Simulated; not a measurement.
Abridged output of a molecular run:

```
Functional definition: HF
1727 factors; integrals over basis functions are off by at most 1.1e-3 eV
mean field evaluation 1: about -32273.6186 eV, gradient 3.9e1 eV
mean field evaluation 2: about -32273.8971 eV, gradient 3.9e1 eV
mean field evaluation 4: about -32277.3789 eV, gradient 4.2e0 eV
mean field evaluation 8: about -32277.4516 eV, gradient 3.8e-1 eV
mean field evaluation 16: about -32277.4524 eV, gradient 2.3e-6 eV
mean field -32277.45244690 eV, -1186.1744989806 hartree, gradient 2.3e-6 eV, S^2 0.000000; 0 other end points of the search recorded, 0 dependent functions left out
16 core orbitals not correlated: weight in the atoms' cores, before any rotation towards them, 1.000 or more for the frozen orbitals, at most 0.000 for the correlated occupied ones
reference -32277.45244690 eV, -1186.1744989806 hartree; 21, 21 occupied and 229, 229 virtual orbitals, 1727 factors
second order -29.96044530 eV of doubles, -0.00000000 eV of singles
cycle   1  -30.22375192 eV  change   -2.6e-1 eV  update   1.3e-1
cycle   2  -30.94699844 eV  change   -7.2e-1 eV  update   3.8e-2
cycle   3  -31.11386376 eV  change   -1.7e-1 eV  update   2.1e-2
cycle   4  -31.10227223 eV  change    1.2e-2 eV  update   5.3e-3
cycle   5  -31.09690278 eV  change    5.4e-3 eV  update   2.6e-3
cycle   6  -31.09779126 eV  change   -8.9e-4 eV  update   9.1e-4
cycle   7  -31.09767660 eV  change    1.1e-4 eV  update   4.3e-4
cycle   8  -31.09756286 eV  change    1.1e-4 eV  update   1.3e-4
cycle   9  -31.09762963 eV  change   -6.7e-5 eV  update   5.7e-5
cycle  10  -31.09764309 eV  change   -1.3e-5 eV  update   1.9e-5
perturbative correction -1.21077512 eV, -0.0444951650 hartree
Total energy: -32309.76086512 eV, -1187.3618114505 hartree
```

Its atoms:

Z-matrix (Å, degrees):
```
C
O 1 1.411
H 1 1.096 2 112.3
H 1 1.093 2 107.6 3 -119.0
H 1 1.098 2 112.1 3 122.4
Sn 2 1.949 1 120.8 3 -55.1
Cl 6 2.330 2 104.8 1 45.9
S 6 2.368 2 104.2 1 163.8
H 6 1.700 2 114.2 1 -71.3
H 8 1.345 6 90.9 2 -31.9
```

(1) Which basis set was used?
A. def2-TZVPP
B. def2-QZVPP
C. cc-pV(Q+d)Z
D. def2-TZVPPD

(2) Write the keys of the input that set method, charge and spin (a neutral closed shell needs none for the last two).

Answers

(1) A. It gives 266 functions.

(2) 
```yaml
correlation: {method: ccsd_t}
```

Wall time of a run on this molecule (10 atoms): CCSD(T)/def2-TZVPP single point, 6.5 s. It ran on one NVIDIA H100 GPU, with 2 threads of AMD EPYC 7R13. The host and GPU were shared, so the time is rough. The program was a development build.
